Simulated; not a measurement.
C$_{5}$H$_{5}$In, SMILES `C#[C][In]([CH3])[C]#C`. Total charge 0; spin multiplicity 1. In takes the def2 core potential. The geometry is a stationary point of PBE0-D4/def2-TZVP.

```xyz
11

C    -0.046   -3.254   -0.244
C    -0.025   -2.048   -0.158
In   -0.026    0.035    0.040
C    -1.187    1.028    1.527
C     1.183    1.061   -1.323
C     1.872    1.687   -2.095
H    -0.059   -4.317   -0.327
H    -2.247    0.909    1.297
H    -0.946    2.090    1.561
H    -1.000    0.579    2.503
H     2.482    2.230   -2.781
```

**Question.** What is the dipole moment at ωB97M-V/def2-TZVPP? (An estimate is asked.)

**Answer.** The program gave: 1.03 D, with components (-0.56, 0.48, 0.71) D in this frame, pointing from negative to positive charge.

**Question.** And with PBE, r2SCAN, B3LYP? (Estimate.)

**Answer.** The program gave: PBE 1.06 D, r2SCAN 1.04 D, B3LYP 1.06 D.

**Question.** Give the Mulliken charges with ωB97M-V, r2SCAN, PBE in def2-TZVPP. (Estimate.)

**Answer.** Computed: 
```
atom  ωB97M-V  r2SCAN    PBE
  C1     0.04    0.01   0.11
  C2    -0.57   -0.52  -0.51
 In3     0.79    0.75   0.60
  C4    -0.60   -0.45  -0.56
  C5    -0.57   -0.52  -0.51
  C6     0.04    0.01   0.10
  H7     0.22    0.22   0.20
  H8     0.13    0.09   0.12
  H9     0.14    0.10   0.13
 H10     0.14    0.09   0.12
 H11     0.22    0.22   0.20
```

B3LYP here is the variant with VWN-RPA as its local correlation; programs differ in this.

Wall-clock times of runs on this molecule (11 atoms): PBE0-D4/def2-TZVPP single point, 3.9 s; B97M-V/def2-TZVPP single point, 8 s; wB97M-V/def2-TZVPP single point, 12 s; PBE0-D4/def2-TZVP relaxation, 24 s; PBE0-D4/def2-TZVP vibrational analysis, 3.2 min. They ran on 4 threads of AMD EPYC 7B13. The hosts were shared, and the program was a development build.
